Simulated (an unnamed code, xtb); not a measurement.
One start relaxed at several levels (xtb for GFN2-xTB, else the unnamed code in def2-TZVP; the unnamed code runs restricted): CH7FSi2, drawn as FC([SiH3])[SiH3].

```xyz
11

Si    -0.2360    -0.9555     1.1973
Si    -0.2161     1.1729    -0.9898
F      1.9458    -0.0871    -0.0671
C      0.6237    -0.3682    -0.3525
H     -0.1693     0.0941     2.2253
H      0.4290    -2.1692     1.6936
H     -1.6428    -1.2581     0.8943
H     -1.6229     0.8747    -1.2973
H     -0.1493     2.2284     0.0321
H      0.4646     1.6298    -2.2103
H      0.5733    -1.1620    -1.1257
```
Charge 0, spin multiplicity 1.

Bonds are judged by distance (1.2 times the sum of covalent radii, 1.32 for bridging hydrogen, 1.5 where pieces are held stiffly; atoms across a flat four-ring of two O, N, S or halogen bridges, and doubly bridged s-block atoms, are not joined).

```tsv
level	first stationary point	lowering from it (kcal/mol)	final structure	point group	C–F bonds (Å)	C–Si bonds (Å)	C–H bonds (Å)	lowest mode (cm⁻¹)	rough cost (core-s, shared machine)
GFN2-xTB	minimum	0.0	same bonds	Cs	1.405	1.917	1.096	103	-
PBE	minimum	0.0	same bonds	Cs	1.430	1.907	1.106	97	200
PBE0	minimum	0.0	same bonds	Cs	?	?	?	97	500
```

Task: Estimate the withheld PBE0 entries.

Result: 
- PBE0, C–F bonds (Å): 1.408
- PBE0, C–Si bonds (Å): 1.896
- PBE0, C–H bonds (Å): 1.098

GFN2-xTB: Another start of this set ends 46.8 kcal/mol lower at this level (F[SiH2]C[SiH3]; Cs).
PBE: Another start of this set ends 60.4 kcal/mol lower at this level (C[Si@@H](F)[SiH3]; C1).
PBE0: Another start of this set ends 62.0 kcal/mol lower at this level (F[SiH2]C[SiH3]; Cs).
